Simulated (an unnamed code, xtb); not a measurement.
Molecule: Au$_{2}$ (charge 0, singlet). SMILES: [Au][Au]

Atoms: Au1, Au2. Bonds: Au1-Au2.

Optimised bond lengths (Å) and angles (degrees) at several levels: GFN-FF with xtb; HF/def2-TZVP with the unnamed code; PBE/def2-TZVP with the unnamed code; B3LYP-D3(BJ)/def2-TZVP with the unnamed code; PBE0/def2-TZVP with the unnamed code; wB97X-V/def2-TZVP with the unnamed code; MP2/def2-TZVP with the unnamed code.

```
coordinate  GFN-FF  HF/def2-TZVP  PBE/def2-TZVP  B3LYP-D3(BJ)/def2-TZVP  PBE0/def2-TZVP  wB97X-V/def2-TZVP  MP2/def2-TZVP
----------  ------  ------------  -------------  ----------------------  --------------  -----------------  -------------
Au1-Au2      2.531         2.607          2.531                   2.554           2.524              2.520          2.475
```
